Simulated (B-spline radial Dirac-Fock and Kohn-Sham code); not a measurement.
Calculated with a radial finite-basis atomic code, using ΔSCF Dirac-Fock with Breit, self-energy and vacuum polarisation, finite nucleus, configuration average. Electron correlation is not included.

Q: An atom or ion in its tabulated ground configuration has these computed binding energies (the last is its least bound level). Which is it?

```
level  binding energy (eV)
    K              18319.0
   L1               2851.6
   L3               2538.6
   M1                724.3
   M2                638.2
   M3                623.6
 M4,5                474.9
```

A: Zr¹³⁺: Z = 40 with 27 electrons, [Ar] 3d9. The hydrogen-like estimate √(E/Ry) = 36.7 for the K level lies 3.3 below Z; the outermost level, at 474.9 eV, points to the charge.

Q: Identify the element and charge state from the binding energies below (tabulated ground configuration; the least bound level is included).

```
level  binding energy (eV)
   L2              18464.9
   M1               6311.8
   M2               6006.5
   M3               5438.7
   M4               4953.1
   N1               2870.5
 N4,5               2323.9
```

A: Po⁴⁵⁺: Z = 84 with 39 electrons, [Kr] 4d3.

Q: Identify the element and charge state from the binding energies below (tabulated ground configuration; the least bound level is included).

```
level  binding energy (eV)
    K              47151.3
   L2               8935.6
   L3               8375.4
   M1               3325.8
   M2               3157.1
   M3               3028.3
 M4,5               2767.3
```

A: Pm³⁸⁺: Z = 61 with 23 electrons, [Ar] 3d5. The hydrogen-like estimate √(E/Ry) = 58.9 for the K level lies 2.1 below Z (screening lowers it, relativity raises it); the outermost level, at 2767.3 eV, points to the charge.

Q: Identify the element and charge state from the binding energies below (tabulated ground configuration; the least bound level is included).

```csv
level,binding energy (eV)
K,135514.1
L1,26597.9
L2,25686.2
M1,7343.4
M2,6929.7
O2,865.4
"O4,5",636.5
```

A: Cf²³⁺: Z = 98 with 75 electrons, [Xe] 4f14 5d7. The hydrogen-like estimate √(E/Ry) = 99.8 for the K level lies 1.8 above Z (screening lowers it, relativity raises it); the outermost level, at 636.5 eV, points to the charge.

Q: Identify the element and charge state from the binding energies below (tabulated ground configuration; the least bound level is included).

```tsv
level	binding energy (eV)
1s	70013.7
2s	16705.2
2p	15618.6
```

A: Lu⁶⁴⁺: Z = 71 with 7 electrons, [He] 2s2 2p3. The hydrogen-like estimate √(E/Ry) = 71.7 for the K level lies 0.7 above Z (screening lowers it, relativity raises it); the outermost level, at 15618.6 eV, points to the charge.
